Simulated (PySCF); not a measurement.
A GIAO shielding run with PySCF (density fitting, non-relativistic, gas phase) on `FC([SiH2]N[SiH2]CC#C)(F)F`, C4H8F3NSi2:

```
$ OMP_NUM_THREADS=1 python probes_run.py task.json out

{"job": {"kind": "nmr", "xc": "PBE0", "basis": "pcSseg-1"}, "charge": 0, "multiplicity": 1}
C      4.272868     0.513151     0.581943
C      3.256128    -0.115211     0.520405
C      2.028822    -0.866296     0.442914
Si     0.591749     0.205739    -0.216726
N     -0.761846    -0.925822    -0.265483
Si    -2.398700    -0.746702    -0.732853
C     -2.630310     1.164738    -0.908098
F     -2.463188     1.831093     0.252353
F     -3.866332     1.489281    -1.341810
F     -1.775555     1.734067    -1.784688
H      5.168326     1.055684     0.639423
H      1.792869    -1.248536     1.439254
H      2.191699    -1.728889    -0.208517
H      0.878593     0.675912    -1.571256
H      0.274086     1.284739     0.714991
H     -0.513421    -1.875346    -0.035037
H     -3.331486    -1.155142     0.314259
H     -2.723062    -1.286142    -2.052674
```

Hardware: 1 thread of an Arm Neoverse V1, shared host. The job also computes population analyses, field gradients.

Q: How large is the calculation?

A: 94 electrons, 224 basis functions and 1205 auxiliary functions.

Q: How long does it take, and how much memory does it need?

A: 72 s of wall time, with 14 SCF cycles and 5 response iterations; peak memory 1 GiB. Times on a shared host scatter by some tens of per cent.
